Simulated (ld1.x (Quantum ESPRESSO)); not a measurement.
Cutoff test, nitrogen (N), PAW

N (Z = 7), PAW, made with ld1.x (Quantum ESPRESSO) 7.5 (Wu–Cohen, scalar-relativistic). Core [He], reference 2s2 2p3. Waves: 2s (bound): rcut 0.90, rcutus 1.10 bohr; 2s channel at 1.8 Ry: rcut 0.90, rcutus 1.10 bohr; 2p (bound): rcut 0.95, rcutus 1.35 bohr; 2p channel at 3.93 Ry: rcut 0.95, rcutus 1.35 bohr; 3d channel at 0.05 Ry: rcut 1.15, rcutus 1.30 bohr. Local part: all-electron potential smoothed inside 0.90 bohr (lloc = -2). Core correction: Bessel-smoothed model core inside 1.15 bohr. Augmentation charge: PSQ, inside the norm-conserving radii.

The pseudo-atom Hamiltonian at the reference potential is diagonalised in spherical Bessel functions j_l(qr) that vanish at 20 bohr, with q² up to the cutoff. All-electron valence levels (Ry): 2s -1.3577, 2p -0.5185.

Q: How do the lowest levels (Ry) of each channel move with the cutoff, and are there ghosts?

A:

| cutoff (Ry) | s #1 | s #2 | p #1 | p #2 | d #1 | d #2 | f #1 | f #2 | Σ f·Δε (mRy) |
| --- | --- | --- | --- | --- | --- | --- | --- | --- | --- |
| 8 | -1.3356 | -0.0098 | -0.2296 | 0.0428 | 0.0770 | 0.1812 | 0.1195 | 0.2584 | 911.0 |
| 12 | -1.3548 | -0.0105 | -0.3597 | 0.0396 | 0.0770 | 0.1812 | 0.1195 | 0.2584 | 482.4 |
| 21 | -1.3575 | -0.0105 | -0.4839 | 0.0374 | 0.0770 | 0.1812 | 0.1195 | 0.2584 | 104.3 |
| 30 | -1.3575 | -0.0105 | -0.5131 | 0.0369 | 0.0770 | 0.1812 | 0.1195 | 0.2584 | 16.6 |
| 45 | -1.3576 | -0.0105 | -0.5183 | 0.0367 | 0.0770 | 0.1812 | 0.1195 | 0.2584 | 0.9 |
| 55 | -1.3577 | -0.0105 | -0.5183 | 0.0367 | 0.0770 | 0.1812 | 0.1195 | 0.2584 | 0.7 |
| 400 | -1.3577 | -0.0105 | -0.5185 | 0.0367 | 0.0770 | 0.1812 | 0.1195 | 0.2584 | 0.0 |

Result: no extra level below or beside the all-electron valence levels (s, p, d, f tested); 10 mRy is reached at 35 Ry and 1 mRy at 45 Ry.

The calculation behind this took 1.2 s of wall time on one thread (processor not recorded).
